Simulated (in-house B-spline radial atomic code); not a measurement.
The outermost shell (largest non-relativistic mean radius) with and without relativity; Dirac values are averaged over j. Computed with a radial B-spline atomic code at the basis-set limit: non-relativistic Hartree-Fock and Dirac-Hartree-Fock, averages of the configuration (point nuclei without relativity, finite nuclei with it).

For ions that NIST doesn't list, the configuration is carried over from the isoelectronic series.

| ion | configuration | outermost shell | radius non-relativistic (bohr) | radius Dirac (bohr) | radius change (%) | level non-relativistic (eV) | level Dirac (eV) | spin-orbit splitting (eV) |
| --- | --- | --- | --- | --- | --- | --- | --- | --- |
| Mt6+ | [Rn] 5f14 6d3 | 6d | 1.5756 | 1.6023 | 1.6938 | -81.207 | -78.209 | 2.9982 |
| Ds6+ | [Rn] 5f14 6d4 | 6d | 1.5325 | 1.5575 | 1.6273 | -83.985 | -80.898 | 3.3596 |
| Rg6+ | [Rn] 5f14 6d5 | 6d | 1.4921 | 1.5155 | 1.5638 | -86.766 | -83.592 | 3.7427 |
| Cn6+ | [Rn] 5f14 6d5 7s1 | 7s | 2.355 | 1.9531 | -17.067 | -63.489 | -77.865 | - |
| Fl6+ | [Rn] 5f14 6d6 7s2 | 7s | 2.2478 | 1.8485 | -17.765 | -66.933 | -83.074 | - |
| Mc6+ | [Rn] 5f14 6d7 7s2 | ? | ? | ? | ? | ? | ? | ? |
| Lv6+ | [Rn] 5f14 6d9 7s1 | 7s | 2.2142 | 1.7741 | -19.878 | -67.748 | -87.091 | - |
| Ts6+ | [Rn] 5f14 6d10 7s1 | ? | ? | ? | ? | ? | ? | ? |
| Og6+ | [Rn] 5f14 6d10 7s2 | 7s | 2.1219 | 1.6846 | -20.612 | -71.117 | -92.678 | - |

Fill in the row of Mc6+.

outermost shell: 7s; radius non-relativistic (bohr): 2.2141; radius Dirac (bohr): 1.8053; radius change (%): -18.462; level non-relativistic (eV): -68.009; level Dirac (eV): -85.398.

Fill in the row of Ts6+.

outermost shell: 7s; radius non-relativistic (bohr): 2.1831; radius Dirac (bohr): 1.7332; radius change (%): -20.607; level non-relativistic (eV): -68.760; level Dirac (eV): -89.521.

Timing: 18 timed runs behind this needed 0.11 to 2 s of wall time each (median 1.1 s), on one thread (processor not recorded).
